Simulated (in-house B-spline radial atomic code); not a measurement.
Orbital energies and mean radii along the 40-electron series, configuration 1s2 2s2 2p6 3s2 3p6 3d10 4s2 4p6 4d3/2(4). The effective charge is n√(-2ε), a non-relativistic measure. Computed with a B-spline radial code for spherical atoms: Dirac-Hartree-Fock, jj configuration that fills j = l - 1/2 first, finite nuclei.

For ions that NIST doesn't list, the configuration is carried over from the isoelectronic series.

| ion | Z | energy of 3d3/2 (Eh) | mean radius of 3d3/2 (bohr) | energy of 3p3/2 (Eh) | mean radius of 3p3/2 (bohr) | energy of 4s1/2 (Eh) | mean radius of 4s1/2 (bohr) | energy of 3p1/2 (Eh) | mean radius of 3p1/2 (bohr) | effective charge of 3d3/2 |
| --- | --- | --- | --- | --- | --- | --- | --- | --- | --- | --- |
| Fl74+ | 114 | -431.59 | 0.099873 | -459.19 | 0.11734 | -275.59 | 0.20828 | -570.31 | 0.09428 | 88.14 |
| Mc75+ | 115 | ? | ? | ? | ? | ? | ? | ? | ? | ? |
| Lv76+ | 116 | ? | ? | ? | ? | ? | ? | ? | ? | ? |
| Ts77+ | 117 | -463.18 | 0.096477 | -491.85 | 0.11352 | -299.84 | 0.19882 | -622.13 | 0.089424 | 91.308 |
| Og78+ | 118 | -473.97 | 0.095387 | -503.01 | 0.1123 | -308.29 | 0.19576 | -640.4 | 0.087835 | 92.366 |

**Question.** Fill in the row of Mc75+.

**Answer.** energy of 3d3/2 (Eh): -441.99; mean radius of 3d3/2 (bohr): 0.098719; energy of 3p3/2 (Eh): -469.94; mean radius of 3p3/2 (bohr): 0.11604; energy of 4s1/2 (Eh): -283.49; mean radius of 4s1/2 (bohr): 0.20508; energy of 3p1/2 (Eh): -587.11; mean radius of 3p1/2 (bohr): 0.092646; effective charge of 3d3/2: 89.195.

**Question.** Fill in the row of Lv76+.

**Answer.** energy of 3d3/2 (Eh): -452.52; mean radius of 3d3/2 (bohr): 0.097587; energy of 3p3/2 (Eh): -480.83; mean radius of 3p3/2 (bohr): 0.11477; energy of 4s1/2 (Eh): -291.57; mean radius of 4s1/2 (bohr): 0.20193; energy of 3p1/2 (Eh): -604.37; mean radius of 3p1/2 (bohr): 0.091028; effective charge of 3d3/2: 90.251.

**Question.** How does the screening of 3d3/2 change?

**Answer.** Z less the effective charge goes from 25.86 at Z = 114 to 25.63 at Z = 118.

Time and hardware: 5 timed runs behind this took 0.32 to 0.49 s of wall time each (median 0.44 s), on one thread (processor not recorded).
